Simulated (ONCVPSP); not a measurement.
# Logarithmic derivatives: Cf, ONCV

* Element: californium (Cf)
* Generator: ONCVPSP 4.0.1
* Type: optimised norm-conserving Vanderbilt (ONCV)
* Functional: PBE
* Relativity: fully relativistic
* Frozen core: [Xe] 4f14 5d10
* Valence charge: 20
* Reference configuration: 5f10 6s2 6p6 7s1 (charge +1)
* Partial waves: 6s+7s: rc 2.50 bohr, ncon 4, nbas 8, qcut 6.3 1/bohr, 3 projectors, debl 2.5 Ha; 6p: rc 2.70 bohr, ncon 4, nbas 7, qcut 4.5 1/bohr, 3 projectors, debl 2.9 Ha; d scattering state at 0.07 Ha: rc 2.60 bohr, ncon 4, nbas 8, qcut 3.2 1/bohr, 1 projector; 5f: rc 1.70 bohr, ncon 4, nbas 9, qcut 11.8 1/bohr, 2 projectors, debl 3.9 Ha
* Local potential: polynomial inside 1.45 bohr (lpopt 5, dvloc0 0 Ha)
* Core correction: Teter function, fcfact 2.75, rcfact 1.65

Open shells are filled in proportion to 2j + 1.

In the d channel the program set the typed energies aside and used 0.050 Ha (j = l + 1/2; the other j can differ).

The phase is arctan(r·R′/R) of the radial function R(r), unwrapped; energies in Ha, scanned from -4 to 5 Ha. A pole is an energy at which the radial function vanishes at the test radius. The pseudo phase is shifted by a multiple of π to meet the all-electron one at the reference energy, and phase errors are pseudo minus all-electron; the curves can meet again beyond the range given. Levels narrower than the energy grid can be missing from the lists of poles.

```tsv
channel	radius (bohr)	reference energy (Ha)	poles, all-electron	poles, pseudo	unbroken range about the reference energy with phases within 0.05 rad	phase error 1 Ha above the reference energy (rad)
s	2.54	-0.34	-2.24, 1.90	-2.24, 1.90	below 3.5	+0.000
p3/2	2.75	-1.02	-0.84, 2.59	-0.84, 2.59	the whole range	-0.001
p1/2	2.75	-1.50	-1.43, 1.92	-1.43, 1.92	the whole range	-0.001
d5/2	2.63	0.05	0.57, 4.59	0.56, 2.83	below 1.3	-0.019
d3/2	2.63	0.05	0.46, 4.40	0.45, 2.96	below 1.2	-0.025
f7/2	1.72	-0.36	0.16	0.16	the whole range	+0.000
f5/2	1.72	-0.42	0.06	0.06	the whole range	+0.000
```

Note: no bound ghost flagged; GHOST(+) flagged for s at 95.6 eV, p3/2 at 186.2 eV.

Phases in the d3/2 channel:

```csv
E (Ha),all-electron,pseudo
-3.98,1.406,1.406
-3.74,1.399,1.399
-3.50,1.391,1.391
-3.26,1.383,1.383
-3.02,1.372,1.372
-2.78,1.360,1.360
-2.54,1.346,1.346
-2.30,1.329,1.328
-2.06,1.306,1.306
-1.82,1.278,1.277
-1.58,1.238,1.238
-1.34,1.180,1.179
-1.10,1.083,1.082
-0.86,0.893,0.891
-0.62,0.410,0.407
-0.38,-0.589,-0.590
-0.14,-1.176,-1.176
0.10,-1.405,-1.406
0.34,-1.526,-1.528
0.58,-1.609,-1.614
0.82,-1.681,-1.692
1.06,-1.759,-1.785
1.30,-1.865,-1.934
1.54,-2.051,-2.295
1.78,-2.492,-3.424
2.02,-3.469,-4.222
2.26,-4.114,-4.465
2.50,-4.357,-4.580
2.74,-4.474,-4.654
2.98,-4.543,-4.718
3.22,-4.590,-4.788
3.46,-4.624,-4.897
3.70,-4.652,-5.189
3.94,-4.675,-6.659
4.18,-4.695,-7.462
4.42,-4.714,-7.633
4.66,-4.732,-7.707
4.90,-4.751,-7.750
```

Cost: the ONCVPSP run behind this took 9.8 s of wall time on one thread (processor not recorded).
